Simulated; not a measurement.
Values are calculated unless marked as measured or tabulated.
Mt, configuration [Rn] 5f14 6d5 7s2 7p2 (a chosen configuration; the ground configuration is not known). Code: a radial shooting solver on a logarithmic mesh with Libxc functionals. Model: Dirac Kohn-Sham, PBEsol, spin-unpolarised, spherical densities, point nucleus; open shells are shared between the two j in proportion to 2j + 1.

Normalised radial functions P(r) = r R(r) (large component), r in bohr:

r,6d3/2,7s1/2
0.002381,0.0005,0.0663
0.003879,0.0013,0.0667
0.00637,0.0040,0.0491
0.01038,0.0118,0.0043
0.0169,0.0334,-0.0614
0.02776,0.0854,-0.0959
0.04522,0.1689,-0.0117
0.07426,0.1998,0.1292
0.121,-0.0077,0.0059
0.1986,-0.2804,-0.1763
0.3236,0.0611,0.1812
0.5272,0.4034,0.0297
0.8657,-0.3098,-0.3691
1.41,-0.8535,0.3287
2.316,-0.5576,0.7393
3.773,-0.1553,0.3505
6.195,-0.0150,0.0489
10.09,-0.0003,0.0014

6d3/2: eigenvalue -13.058 eV, 3 radial nodes at r = 0.120, 0.308, 0.734 bohr, <r> = 1.77 bohr, 90 % of the charge inside 2.66 bohr. 7s1/2: eigenvalue -12.218 eV, 6 radial nodes at r = 0.0107, 0.0469, 0.122, 0.264, 0.539, 1.18 bohr, <r> = 2.50 bohr, 90 % of the charge inside 3.62 bohr.

Run time: the run behind this needed 0.32 s of wall time on one thread (processor not recorded).
